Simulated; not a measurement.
`B[SiH2]CBr` → B• + Br• + C• + 6 H• + Si•  (atomization)

Isolated molecules relaxed with PBE0-D4/def2-TZVP; ΔE leaves out vibrations. CCSD(T)/CBS adds triple-zeta CCSD(T) − MP2 to the extrapolated MP2 energy (def2 sets, frozen cores). This one scheme is used for every species, atoms too. Functionals use def2-TZVPP. B3LYP here is the variant with VWN-RPA as its local correlation; programs differ in this. No spin–orbit coupling; open shells (•) take unrestricted orbitals. Spin–orbit coupling would lower the free atoms: a little for B, C, Si; clearly for Br. For Br outer-core shells are correlated without core-valence functions, so the limit isn't a true one: a few kJ/mol of doubt a bond, and 10 to 20 or more in all where bonds break to atoms. Scalar relativity is left out up to krypton. One conformer a species, not always the lowest.

| level | ΔE (kJ/mol) | difference from CCSD(T)/CBS |
| --- | --- | --- |
| PBE-D4 | 3190.7 | 21.8 |
| r2SCAN-D4 | 3183.7 | 14.8 |
| PBE0-D4 | 3170.6 | 1.7 |
| B3LYP-D4 | 3170.7 | 1.8 |
| ωB97X-V | 3184.7 | 15.8 |
| ωB97M-V | 3172.0 | 3.1 |
| B2PLYP | 3131.6 | -37.3 |
| PBE | 3170.3 | 1.4 |
| r2SCAN | 3178.8 | 9.9 |
| PBE0 | 3153.3 | -15.6 |
| B3LYP | 3137.6 | -31.3 |
| HF/def2-TZVPP | 2418.8 | -750.1 |
| MP2/def2-TZVPP | 3109.9 | -59.0 |
| SCS-MP2/def2-TZVPP | 3115.3 | -53.6 |
| CCSD/def2-TZVPP | 3057.4 | -111.5 |
| CCSD(T)/def2-TZVPP | 3093.0 | -75.9 |
| HF/def2-QZVPP | 2421.4 | -747.5 |
| MP2/def2-QZVPP | 3154.3 | -14.6 |
| SCS-MP2/def2-QZVPP | 3164.5 | -4.4 |
| HF/CBS(def2) | 2421.9 | -747.0 |
| MP2/CBS(def2) | 3185.7 | 16.8 |
| CCSD/CBS(def2) | 3133.3 | -35.6 |
| CCSD(T)/CBS | 3168.9 | 0 |

Largest T1 diagnostic among the species: 0.014.

The D4 term adds +33.2 kJ/mol with B3LYP and +17.3 kJ/mol with PBE0; it sums over pairs of atoms, weighted by their polarisabilities, and B3LYP, whose exchange is more repulsive, gets the larger term. In def2-TZVPP, CCSD(T) changes the Hartree–Fock value by +674.3 kJ/mol (the triples alone add +35.6 kJ/mol) and MP2 changes it by +691.1 kJ/mol; breaking electron pairs costs correlation energy, which Hartree–Fock lacks.

For atomizations the MP2-based limit and the directly extrapolated one differ by several kJ/mol either way, and by 10 to 25 for some Ge, Se and Sn compounds, so smaller differences from it don't rank the levels.

Wall-clock times of runs on species here (10 atoms): PBE-D4/def2-TZVPP single point, 1.9 s; r2SCAN-D4/def2-TZVPP single point, 4.7 s; B3LYP-D4/def2-TZVPP single point, 4.8 s; wB97M-V/def2-TZVPP single point, 12 s; MP2/def2-QZVPP single point, 22 s; CCSD(T)/def2-TZVPP single point, 2.3 min. They ran on 4 threads of Arm Neoverse V2. The hosts were shared, and the program was a development build.
